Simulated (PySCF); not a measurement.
Isomers of C5H9FS3Si.

All values: PBE0/pcSseg-1 (PySCF) at GFN2-xTB geometries, gas phase, one conformer each.

Question: Rank by dipole moment, lowest first.
A. `[CH3:1]/[C:2](=[CH:3]/[F:4])[SiH:5]1[S:6][CH2:7][S:8][CH2:9][S:10]1` with C1–C2–Si5–S6 -59°, C2–Si5–S6–C7 169°, Si5–S6–C7–S8 -68°, S6–C7–S8–C9 78°, C7–S8–C9–S10 -78°
B. `[CH3:1][S:2]/[C:3](=[CH:4]\[F:5])[SiH:6]1[S:7][CH2:8][CH2:9][S:10]1` with C1–S2–C3–C4 -6°, S2–C3–Si6–S7 158°, C3–Si6–S7–C8 143°, Si6–S7–C8–C9 -49°, S7–C8–C9–S10 60°, C8–C9–S10–Si6 -35°
C. `[CH3:1]/[C:2](=[CH:3]/[F:4])[S:5][SiH:6]1[S:7][CH2:8][CH2:9][S:10]1` with C1–C2–S5–Si6 -145°, C2–S5–Si6–S7 156°, S5–Si6–S7–C8 -113°, Si6–S7–C8–C9 -37°, S7–C8–C9–S10 61°, C8–C9–S10–Si6 -47°

Answer: A (0.76 D), B (1.24 D), C (2.40 D).

Question: Rank by the highest IAO charge on any atom, highest value first.
A. `[CH3:1]/[C:2](=[CH:3]/[F:4])[SiH:5]1[S:6][CH2:7][S:8][CH2:9][S:10]1` with C1–C2–Si5–S6 -59°, C2–Si5–S6–C7 169°, Si5–S6–C7–S8 -68°, S6–C7–S8–C9 78°, C7–S8–C9–S10 -78°
B. `[CH3:1]/[C:2](=[CH:3]/[F:4])[S:5][SiH:6]1[S:7][CH2:8][CH2:9][S:10]1` with C1–C2–S5–Si6 -145°, C2–S5–Si6–S7 156°, S5–Si6–S7–C8 -113°, Si6–S7–C8–C9 -37°, S7–C8–C9–S10 61°, C8–C9–S10–Si6 -47°
C. `[CH3:1][S:2]/[C:3](=[CH:4]\[F:5])[SiH:6]1[S:7][CH2:8][CH2:9][S:10]1` with C1–S2–C3–C4 -6°, S2–C3–Si6–S7 158°, C3–Si6–S7–C8 143°, Si6–S7–C8–C9 -49°, S7–C8–C9–S10 60°, C8–C9–S10–Si6 -35°
D. `[CH3:1][C:2](=[S:3])[C@@H:4]1[SiH2:5][S:6][CH2:7][S:8][C@@H:9]1[F:10]` with C1–C2–C4–Si5 92°, C2–C4–Si5–S6 176°, C4–Si5–S6–C7 47°, Si5–S6–C7–S8 -61°, S6–C7–S8–C9 71°

Answer: C (+0.761 e), A (+0.745 e), D (+0.698 e), B (+0.669 e).

Question: Rank by the lowest IAO charge on any atom, lowest value first.
A. `[CH3:1][S:2]/[C:3](=[CH:4]\[F:5])[SiH:6]1[S:7][CH2:8][CH2:9][S:10]1` with C1–S2–C3–C4 -6°, S2–C3–Si6–S7 158°, C3–Si6–S7–C8 143°, Si6–S7–C8–C9 -49°, S7–C8–C9–S10 60°, C8–C9–S10–Si6 -35°
B. `[CH3:1][C:2](=[S:3])[C@@H:4]1[SiH2:5][S:6][CH2:7][S:8][C@@H:9]1[F:10]` with C1–C2–C4–Si5 92°, C2–C4–Si5–S6 176°, C4–Si5–S6–C7 47°, Si5–S6–C7–S8 -61°, S6–C7–S8–C9 71°
C. `[CH3:1]/[C:2](=[CH:3]/[F:4])[S:5][SiH:6]1[S:7][CH2:8][CH2:9][S:10]1` with C1–C2–S5–Si6 -145°, C2–S5–Si6–S7 156°, S5–Si6–S7–C8 -113°, Si6–S7–C8–C9 -37°, S7–C8–C9–S10 61°, C8–C9–S10–Si6 -47°

Answer: A (-0.501 e), B (-0.439 e), C (-0.415 e).

All values together:

| SMILES | μ (D) | HOMO (eV) | LUMO (eV) | lowest IAO charge (e) | highest IAO charge (e) | lowest Hirshfeld charge (e) | highest Hirshfeld charge (e) |
| --- | --- | --- | --- | --- | --- | --- | --- |
| CS/C(=C\F)[SiH]1SCCS1 | 1.24 | -6.36 | -0.62 | -0.501 (C) | +0.761 (Si) | -0.147 (C) | +0.291 (Si) |
| C/C(=C/F)[SiH]1SCSCS1 | 0.76 | -6.72 | -0.74 | -0.439 (C) | +0.745 (Si) | -0.114 (C) | +0.285 (Si) |
| C/C(=C/F)S[SiH]1SCCS1 | 2.40 | -6.73 | -0.37 | -0.415 (C) | +0.669 (Si) | -0.115 (C) | +0.254 (Si) |
| CC(=S)[C@@H]1[SiH2]SCS[C@@H]1F | 2.30 | -6.52 | -2.28 | -0.439 (C) | +0.698 (Si) | -0.133 (C) | +0.311 (Si) |

Conformers: `[CH3:1][S:2]/[C:3](=[CH:4]\[F:5])[SiH:6]1[S:7][CH2:8][CH2:9][S:10]1` with C1–S2–C3–C4 -6°, S2–C3–Si6–S7 158°, C3–Si6–S7–C8 143°, Si6–S7–C8–C9 -49°, S7–C8–C9–S10 60°, C8–C9–S10–Si6 -35°; `[CH3:1]/[C:2](=[CH:3]/[F:4])[SiH:5]1[S:6][CH2:7][S:8][CH2:9][S:10]1` with C1–C2–Si5–S6 -59°, C2–Si5–S6–C7 169°, Si5–S6–C7–S8 -68°, S6–C7–S8–C9 78°, C7–S8–C9–S10 -78°; `[CH3:1]/[C:2](=[CH:3]/[F:4])[S:5][SiH:6]1[S:7][CH2:8][CH2:9][S:10]1` with C1–C2–S5–Si6 -145°, C2–S5–Si6–S7 156°, S5–Si6–S7–C8 -113°, Si6–S7–C8–C9 -37°, S7–C8–C9–S10 61°, C8–C9–S10–Si6 -47°; `[CH3:1][C:2](=[S:3])[C@@H:4]1[SiH2:5][S:6][CH2:7][S:8][C@@H:9]1[F:10]` with C1–C2–C4–Si5 92°, C2–C4–Si5–S6 176°, C4–Si5–S6–C7 47°, Si5–S6–C7–S8 -61°, S6–C7–S8–C9 71°.

Time and hardware: 4 timed runs behind this (PBE0/pcSseg-1 NMR shielding; inputs of 19 atoms) took 60 s to 2.4 min of wall time each, on one thread of Arm Neoverse N1 or Arm Neoverse V2. The hosts were shared, so the times are rough.
